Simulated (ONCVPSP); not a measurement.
# Scattering properties, ONCV potential for Th

thorium, optimised norm-conserving Vanderbilt (ONCV), made with ONCVPSP 4.0.1 (PBE, fully relativistic). Core [Xe] 4f14 5d10, reference 6s2 6p6 6d2 7s1.5 7p0.5. Waves: 6s+7s: rc 2.50 bohr, ncon 5, nbas 9, qcut 3.6 1/bohr, 2 projectors; 6p+7p: rc 2.90 bohr, ncon 4, nbas 7, qcut 6 1/bohr, 2 projectors; 6d: rc 2.90 bohr, ncon 5, nbas 8, qcut 3.5 1/bohr, 2 projectors, debl 2.7 Ha; f scattering state at 0.21 Ha: rc 2.50 bohr, ncon 5, nbas 8, qcut 4.6 1/bohr, 1 projector. Local part: polynomial inside 1.75 bohr (lpopt 1, dvloc0 -1 Ha). Core correction: polynomial model core, fcfact 0.6.

Open shells are filled in proportion to 2j + 1.

In the f channel the program set the typed energies aside and used -0.148 Ha (j = l + 1/2; the other j can differ).

The phase is arctan(r·R′/R) of the radial function R(r), unwrapped; energies in Ha, scanned from -3 to 5 Ha. A pole is an energy at which the radial function vanishes at the test radius. The pseudo phase is shifted by a multiple of π to meet the all-electron one at the reference energy, and phase errors are pseudo minus all-electron; the curves can meet again beyond the range given. Levels narrower than the energy grid can be missing from the lists of poles.

```csv
channel,radius (bohr),reference energy (Ha),"poles, all-electron","poles, pseudo",unbroken range about the reference energy with phases within 0.05 rad,phase error 1 Ha above the reference energy (rad)
s,2.55,-0.18,"-1.53, 2.76","-1.53, 1.71, 3.04",below 1.6,-0.010
p3/2,2.94,-0.05,"-0.61, 2.56","-0.61, 2.46, 4.09",below 3.1,-0.004
p1/2,2.94,-0.08,"-0.99, 2.06","-0.99, 2.02, 4.40",below 2.9,-0.002
d5/2,2.94,-0.12,"0.51, 3.86","0.51, 3.80",below 4.6,-0.002
d3/2,2.94,-0.14,"0.44, 3.73","0.43, 3.69",below 4.6,-0.002
f7/2,2.55,-0.15,"0.03, 3.06","0.04, 4.50",below 0.4,+0.265
f5/2,2.55,-0.15,"-0.00, 3.01","0.00, 4.47",below 0.4,+0.311
```

Note: no bound ghost flagged but for a GHOST(-) flag that falls on a real empty level of the atom; GHOST(+) flagged for s at 45.4 eV, p3/2 at 105.7 eV.

Phases in the s channel:

```tsv
E (Ha)	all-electron	pseudo
-2.98	1.307	1.307
-2.76	1.277	1.277
-2.54	1.230	1.230
-2.32	1.143	1.143
-2.10	0.907	0.906
-1.88	-0.434	-0.435
-1.66	-1.433	-1.433
-1.44	-1.630	-1.630
-1.22	-1.723	-1.723
-1.00	-1.792	-1.792
-0.78	-1.861	-1.861
-0.56	-1.945	-1.945
-0.34	-2.066	-2.066
-0.12	-2.266	-2.266
0.10	-2.648	-2.649
0.32	-3.297	-3.301
0.54	-3.881	-3.889
0.76	-4.196	-4.205
0.98	-4.363	-4.374
1.20	-4.463	-4.479
1.42	-4.529	-4.556
1.64	-4.577	-4.646
1.86	-4.614	-7.542
2.08	-4.643	-7.734
2.30	-4.668	-7.777
2.52	-4.690	-7.805
2.74	-4.710	-7.828
2.96	-4.730	-7.847
3.18	-4.748	-7.865
3.40	-4.768	-7.883
3.62	-4.789	-7.901
3.84	-4.812	-7.919
4.06	-4.840	-7.940
4.28	-4.874	-7.963
4.50	-4.921	-7.992
4.72	-4.990	-8.029
4.94	-5.106	-8.080
```

Timing: the ONCVPSP run behind this took 14 s of wall time on one thread (processor not recorded).
